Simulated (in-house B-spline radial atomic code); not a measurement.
Ionisation energies along the 24-electron series, configuration [Ar] 3d6, as differences of self-consistent energies. NIST's values go from ground level to ground level; the uncertainty of those that are theory runs from under 0.1 % in few-electron ions to several per cent in heavy many-electron ones. Computed with a radial B-spline atomic code at the basis-set limit: non-relativistic Hartree-Fock, average of the configuration, point nuclei.

For ions that NIST doesn't list, the configuration is carried over from the isoelectronic series.

This level leaves out relativity, spin-orbit splitting included, which matters for heavy ions.

```
  ion  configuration after  ionisation energy (eV)  IE/(q+1)² (eV)  -ε less Coulomb ΔSCF (eV)  tabulated value (eV)    tabulated kind  computed minus tabulated (eV)
Mt85+             [Ar] 3d5                 12329.4           1.667                     2.9578                 12320  tabulated theory                              9
Ds86+             [Ar] 3d5                 12604.9          1.6653                     2.9585                 12600  tabulated theory                              5
Rg87+             [Ar] 3d5                 12883.4          1.6637                     2.9591                     -                 -                              -
Cn88+             [Ar] 3d5                       ?               ?                          ?                     -                 -                              -
Fl90+             [Ar] 3d5                       ?               ?                          ?                     -                 -                              -
Mc91+             [Ar] 3d5                 14027.7          1.6573                     2.9617                     -                 -                              -
Lv92+             [Ar] 3d5                 14321.3          1.6558                     2.9623                     -                 -                              -
Ts93+             [Ar] 3d5                 14618.0          1.6544                     2.9629                     -                 -                              -
Og94+             [Ar] 3d5                 14917.7          1.6529                     2.9635                     -                 -                              -
```

Task: Fill in the row of Cn88+.

Result: ionisation energy (eV): 13165.0; IE/(q+1)² (eV): 1.662; -ε less Coulomb ΔSCF (eV): 2.9598.

Task: Fill in the row of Fl90+.

Result: ionisation energy (eV): 13737.1; IE/(q+1)² (eV): 1.6589; -ε less Coulomb ΔSCF (eV): 2.9611.

Timing: 18 timed runs behind this needed 0.03 to 0.07 s of wall time each (median 0.05 s), on one thread (processor not recorded).
